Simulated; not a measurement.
Dispersion coefficients C6 (hartree bohr^6) between ground-configuration atoms and ions, from the Casimir-Polder integral (3/pi) of alpha_A(iw) alpha_B(iw). All-electron calculation, scalar-relativistic Kohn-Sham, LB94 model potential, spin-unpolarised, spherical densities, finite nucleus; Fermi nuclear charge, rms radius of each element as measured or else 0.836 A^(1/3) + 0.57 fm. Program: a radial shooting solver on a logarithmic mesh with Libxc functionals. Response by self-consistent Sternheimer equations with the Hartree and adiabatic LDA kernel, the relativistic mass of each level held fixed and spin-orbit coupling left out. For heavy and open-shell atoms this level of theory can miss by tens of per cent.

\begin{tabular}{lrrrrrrrr}
C6 & F & Fm & Ag3+ & La & Al3+ & Sm2+ & Ac & Rn3+ \\ \hline
F & 9.274 &  &  &  &  &  &  &  \\
Fm & 78.96 & 980.7 &  &  &  &  &  &  \\
Ag3+ & 12.89 & 100.7 & 18.56 &  &  &  &  &  \\
La & 110.0 & 1524 & 136.5 & 2444 &  &  &  &  \\
Al3+ & 1.264 & 8.511 & 1.974 & 10.80 & 0.2601 &  &  &  \\
Sm2+ & 22.61 & 195.9 & 31.54 & 275.3 & 3.145 & 55.31 &  &  \\
Ac & 115.6 & 1547 & 144.4 & 2456 & 11.61 & 288.2 & 2475 &  \\
Rn3+ & 26.61 & 231.7 & 36.83 & 324.7 & 3.618 & 64.95 & 340.5 & 76.56 \\
\end{tabular}

Static polarisabilities (bohr^3): F ([He] 2s2 2p5) 3.546, Fm ([Rn] 5f12 7s2) 79.47, Ag3+ ([Kr] 4d8) 4.067, La ([Xe] 5d1 6s2) 150.7, Al3+ ([Ne]) 0.2786, Sm2+ ([Xe] 4f6) 9.626, Ac ([Rn] 6d1 7s2) 144.3, Rn3+ ([Hg] 6p3) 10.67. The combination rule 2 Ca Cb / ((alpha_b/alpha_a) Ca + (alpha_a/alpha_b) Cb) gives 8.756 for Al3+-La, against 10.80 from the integral.

Time and hardware: 8 timed runs behind this took 0.19 to 1.4 s of wall time each (median 0.9 s), on one thread (processor not recorded).
